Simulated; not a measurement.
## Worked example: the barrier

An elementary step of CH₄Cl₃F₃Si₂, singlet (CH₃F₃Si ([CH3][Si]([F])([F])[F]) + SiHCl₃ ([Cl][SiH]([Cl])[Cl]) → CH₃Cl₃Si ([CH3][Si]([Cl])([Cl])[Cl]) + SiHF₃ ([F][SiH]([F])[F]); bonds formed: Si1–C7, H2–Si6; bonds broken: Si1–H2, Si6–C7). “Start” is the structure reached by relaxing down from the saddle towards the reactants; PBE0-D4/def2-TZVP structures. The saddle:

| atom | x (Å) | y (Å) | z (Å) |
| --- | --- | --- | --- |
| Si1 | -0.7542 | 0.4351 | -1.2770 |
| H2 | -0.2828 | -0.9754 | -0.3730 |
| Cl3 | 0.3003 | -0.3496 | -2.8414 |
| Cl4 | -2.6847 | -0.1869 | -1.0302 |
| Cl5 | -1.0258 | 2.3936 | -1.8988 |
| Si6 | 0.6134 | -1.0101 | 1.0969 |
| C7 | 0.3143 | 0.9213 | 0.4371 |
| F8 | 1.4308 | -0.5676 | 2.3928 |
| F9 | 1.6906 | -1.9002 | 0.3551 |
| F10 | -0.6023 | -1.7789 | 1.7558 |
| H11 | -0.6705 | 0.6119 | 0.7989 |
| H12 | 1.0619 | 0.5186 | -0.2526 |
| H13 | 0.6092 | 1.8882 | 0.8364 |

Basis: def2-TZVPP and def2-QZVPP; cores frozen in the correlated methods.

Energies in eV:

| quantity | saddle | start |
| --- | --- | --- |
| Hartree–Fock, triple zeta (X = 3) | -62458.77862 | -62463.62764 |
| Hartree–Fock, quadruple zeta (X = 4) | -62460.75755 | -62465.62149 |
| MP2 correlation, X = 3 | -48.17748 | -46.88494 |
| MP2 correlation, X = 4 | -52.68195 | -51.36165 |
| CCSD(T) correlation, X = 3 | -51.67803 | -50.50696 |

**Question.** Work out the barrier at the basis limit: extrapolate Hartree–Fock as E(X) = E∞ + A exp(−7.88 √X) and the MP2 correlation as E(X) = E∞ + B X^−2.97 (the exponents that Neese and Valeev fitted for def2-TZVPP and QZVPP), then add CCSD(T) − MP2 in triple zeta.

**Answer.** Each step is linear, so take the differences first (saddle − start): Hartree–Fock 4.84902 (X = 3) and 4.86394 (X = 4); MP2 correlation -1.29254 and -1.32030; CCSD(T) correlation -1.17107.
Two points give E∞ = E(4) + w [E(4) − E(3)], with w = 1/(exp(7.88 (2 − √3)) − 1) = 0.1377 for Hartree–Fock and w = 1/((4/3)^2.97 − 1) = 0.7407 for the correlation.
Hartree–Fock: 4.86394 + 0.1377 × 0.01492 = 4.8660 eV.
MP2 correlation: -1.32030 + 0.7407 × (-0.02776) = -1.3409 eV.
CCSD(T) − MP2: -1.17107 − (-1.29254) = 0.1215 eV.
Sum: 4.8660 + (-1.3409) + 0.1215 = 3.6466 eV, or 84.09 kcal/mol. Plain CCSD(T) in triple zeta gives 3.6780 eV, so the larger basis shifts the result by -0.0314 eV.

The T1 diagnostic stays at or below 0.012.

Ligand swaps between two centres remove the fluorinated layer in thermal atomic layer etching, and scramble precursors in the gas phase.

Labels in which every atom is bracketed show which atoms are joined, not bond orders.

For scale, one of the runs: CCSD(T)/def2-TZVPP, 390 basis functions, launched by `dft run in.yaml --threads 2 --pin off --events-out ev --progress --plain --max-ram 32768MiB --backend cuda --devices 0, --max-vram 18GiB`. Time: 26 s of wall clock on 2 CPU threads of an AMD EPYC 7R13 and a share of one NVIDIA H100; the host was shared. Peak host memory: 0.95 GiB.
